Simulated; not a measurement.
Consider the formal exchange of groups at a C–S bond: `CC[S][SnH3]` + `[GeH2]` → `C[CH2][GeH]` + `[SH][SnH3]`.

Program: an electronic-structure code. Geometries: PBE0-D4/def2-TZVP. ΔE: electronic, gas phase. CBS: MP2 limit from def2 TZ/QZ plus the TZ coupled-cluster correction, frozen cores. def2 core potentials past Kr. For Ge, Sn outer-core shells are correlated without core-valence functions, which leaves a few kJ/mol of doubt a bond. Scalar relativity is left out up to krypton. Each species was taken in one conformer, which may not be the lowest.

```json
{"species": "`CC[S][SnH3]`", "HF/CBS(def2) energy (Eh)": "-691.33673"}
{"species": "`[GeH2]`", "HF/CBS(def2) energy (Eh)": "-2076.52453"}
{"species": "`C[CH2][GeH]`", "HF/CBS(def2) energy (Eh)": "-2154.63094"}
{"species": "`[SH][SnH3]`", "HF/CBS(def2) energy (Eh)": "-613.24332"}
```

Question: Work out ΔE.

Answer: ΔE = (-2154.63094) + (-613.24332) − (-691.33673) − (-2076.52453) = -0.01300 Eh = -34.1 kJ/mol. CCSD(T)/CBS gives -36.4 kJ/mol.

Largest T1 diagnostic among the species: 0.012.

The D4 term adds +6.2 kJ/mol with B3LYP and +3.7 kJ/mol with PBE0; it sums over pairs of atoms, weighted by their polarisabilities, and B3LYP, whose exchange is more repulsive, gets the larger term.

B3LYP here is the variant with VWN-RPA as its local correlation; programs differ in this.

Wall times of runs on species here (3 to 12 atoms): PBE0-D4/def2-TZVP relaxation (4 runs), 2.7 to 32 s each; PBE0-D4/def2-TZVP vibrational analysis (3 runs), 3 to 28 s each. They ran on 2 to 4 threads of AMD EPYC 9R45 or Arm Neoverse V1 (where recorded). Some hosts were shared with other jobs. The program was a development build.
